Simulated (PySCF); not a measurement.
Correlation energy of Rn³⁺ (radon, charge +3)

[Xe] 4f14 5d10 6s2 6p3, high-spin 4S determinant. All numbers are calculated (PySCF 2.14, a scalar-relativistic core potential, in aug-cc-pwCVTZ-PP with ECP60MDF). Frozen: 5s2 5p6 5d10; 5 electrons correlated.

MP2 pair energies summed by pair of shells (mhartree):

```json
{"pair": "6s-6p", "energy": "-39.27", "share (%)": "66.2"}
{"pair": "6p-6p", "energy": "-12.83", "share (%)": "21.6"}
{"pair": "6s-6s", "energy": "-7.23", "share (%)": "12.2"}
```

Total MP2 correlation energy: -59.32 mhartree.

Same-spin part -15.76 and opposite-spin part -43.56 mhartree; SCS-MP2 scales them by 1/3 and 6/5 to -57.53 mhartree.

Spin-orbit coupling is strong in this species, so the high-spin LS determinant is a model state.
